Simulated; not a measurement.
Ra43+, configuration [Kr] 4d9. Method: scalar-relativistic Kohn-Sham, exchange-only LDA, spin-polarised, spherical densities, point nucleus; open shells are filled with parallel spins first (spin-orbit coupling, left out, can overturn this in heavy ions); computed with a radial shooting solver on a logarithmic mesh with Libxc functionals.

Radial electron density D(r) = 4 pi r^2 rho(r):

```
   r/bohr * D(r) (the largest magnitude, 170, reaches the edge; | marks zero)
0.0005693 |  *
0.0007354 |   *
0.0009499 |    *
 0.001227 |      *
 0.001572 |         *
 0.002031 |             *
 0.002624 |                  *
 0.003389 |                       *
 0.004378 |                             *
 0.005656 |                                  *
 0.007247 |                                      *
 0.009362 |                                       *
  0.01209 |                                      *
  0.01562 |                                    *
  0.02018 |                                   *
  0.02607 |                                        *
   0.0334 |                                                *
  0.04315 |                                                      *
  0.05574 |                                                   *
    0.072 |                                            *
    0.093 |                                            *
   0.1201 |                                                  *
   0.1552 |                                         *
   0.1989 |                        *
   0.2569 |                     *
   0.3318 |                      *
   0.4286 |            *
   0.5537 |  *
   0.7153 *
   0.9166 *
    1.184 *
```

D(r) has 4 maxima, at r = 0.00936, 0.0453, 0.121, 0.309 bohr, and minima at 0.0185, 0.0799, 0.235 bohr, inside which lie 1.85, 10.94, 29.02 electrons.

The calculation behind this needed 0.26 s (wall time) on one thread (processor not recorded).
